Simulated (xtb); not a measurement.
Someone meant to run GFN2-xTB (xtb) on C2H9N2 (SMILES NCC[NH3+]), charge +1, singlet, geometry from GFN2-xTB.

Here is a job for xtb.
```
$ xtb mol.xyz --gfn 2 --chrg 1 --uhf 0 --alpb actonitrile --json

# file mol.xyz
13

N      1.80377605     0.40669877     0.41079244
C      0.55525961     0.53578980    -0.30341136
C     -0.37188673    -0.57391230     0.21204955
N     -1.78540787    -0.35062301    -0.21229831
H      2.34747377    -0.38485303     0.08846894
H      2.37583945     1.23615333     0.32453696
H      0.12800891     1.51067895    -0.04940094
H      0.64176341     0.47195667    -1.40161486
H     -0.03979645    -1.54436968    -0.15816924
H     -0.31610495    -0.58094099     1.30137567
H     -2.39829861    -1.09756326     0.13845438
H     -2.11999881     0.55092376     0.15401811
H     -1.84770119    -0.32578111    -1.23895708
```

What the program printed (banner, timings and long lists left out):

```
   ID    Z sym.   atoms
    1    7 N      1, 4
    2    6 C      2, 3
    3    1 H      5-13

           -------------------------------------------------
          |                Calculation Setup                |
           -------------------------------------------------

########################################################################
[ERROR] Program stopped due to fatal error
-2- Could not setup defaults
-1- solv_model_loadInternalParam: solvent: 'actonitrile' is not parametrized
########################################################################
```

### Question
What went wrong, and how is it mended?

### Answer
The solvent name is misspelt. The program stops before any SCF cycle: `-1- solv_model_loadInternalParam: solvent: 'actonitrile' is not parametrized`. Mend: a solvent from the ALPB list, or none as in the mended run.
```diff
-$ xtb mol.xyz --gfn 2 --chrg 1 --uhf 0 --alpb actonitrile --json
+$ xtb mol.xyz --gfn 2 --chrg 1 --uhf 0 --json
```
The mended run converges to -14.25293 Eh.
